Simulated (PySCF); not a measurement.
An unknown gives this computed stick spectrum. Method: TDDFT PBE0/def2-SVPD, vertical, gas phase, core orbitals frozen in the response in PySCF 2.14.0, density-fitted response routines. Geometries: GFN2-xTB, one conformer each.

```csv
state,E (eV),λ (nm),f
S1,3.40,364.5,0.0006
S2,6.25,198.4,0.0017
S3,6.71,184.7,0.132
S4,6.97,177.8,0.0040
S5,7.07,175.2,0.018
S6,7.26,170.7,0.0027
S7,7.30,169.8,0.0084
S8,7.37,168.2,0.023
```

Triplets computed (Tamm–Dancoff): 2.71, 5.59, 6.00 eV.

Question: Which structure fits? All have the formula C3H7FOSi.
A. `C=C(CF)O[SiH3]`
B. `O=C([SiH3])CCF`
C. `CO[C@@]1(F)C[SiH2]1`

Answer: B. Its S1, at 3.40 eV, is the lowest among the candidates; the nearest of the others has S1 at 5.72 eV. S1 is HOMO→LUMO (98%). S1 has the pattern of n→π* at C=O. At the same level the other candidates give, for their lowest levels:
- `CO[C@@]1(F)C[SiH2]1`: 5.87 eV (f 0.111); 6.41 eV (f 0.007); 6.59 eV (f 0.005); 6.75 eV (f 0.051); 6.87 eV (f 0.069); T1 4.65 eV; HOMO -7.00, LUMO -0.16 eV
- `C=C(CF)O[SiH3]`: 5.72 eV (f 0.000); 6.39 eV (f 0.014); 6.85 eV (f 0.396); 6.91 eV (f 0.004); 7.22 eV (f 0.002); T1 4.29 eV; HOMO -6.95, LUMO -0.10 eV

Shape of the structure used: `[O:1]=[C:2]([SiH3:3])[CH2:4][CH2:5][F:6]`: O1–C2–C4–C5 117°, C2–C4–C5–F6 66°.

Run times: 3 timed runs behind this (TDDFT PBE0/def2-SVPD; inputs of 13 atoms) took 16 to 69 s of wall time each, on one thread of various Intel Xeon processors. The hosts were shared, so the times are rough.
